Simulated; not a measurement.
Question: These are the eigenvalues of the occupied orbitals of an atom or ion with whole-number occupations (eV). Calculated with a radial shooting solver on a logarithmic mesh with Libxc functionals: Dirac Kohn-Sham, PBE, spin-unpolarised, spherical densities, point nucleus.

1s1/2: -110506.1
2s1/2: -21019.70
2p1/2: -20276.54
2p3/2: -16839.31
3s1/2: -5757.423
3p1/2: -5421.249
3p3/2: -4631.957
3d3/2: -4098.335
3d5/2: -3936.118
4s1/2: -1922.494
4p1/2: -1771.815
4p3/2: -1565.177
4d3/2: -1324.388
4d5/2: -1285.645
4f5/2: -969.6944
4f7/2: -959.5133
5s1/2: -867.2595
5p1/2: -804.8050
5p3/2: -743.5861

Which element is it, and in what charge state? The configuration may be excited. Open shells, if any, are shared by 2j + 1.

Answer: Z = 90, thorium, charge +26: Th26+ in [Kr] 4d10 4f14 5s2 5p2. The list shows which subshells hold electrons but not how many an open one holds; the 1s level, -4061 hartree, gives Z - s = 90.1 by -(Z - s)^2/2, which with screening and relativity narrows Z to a few neighbours, and the depths of the outer levels then fix element, charge and occupations together.

The calculation behind this needed 0.14 s on one thread (processor not recorded).
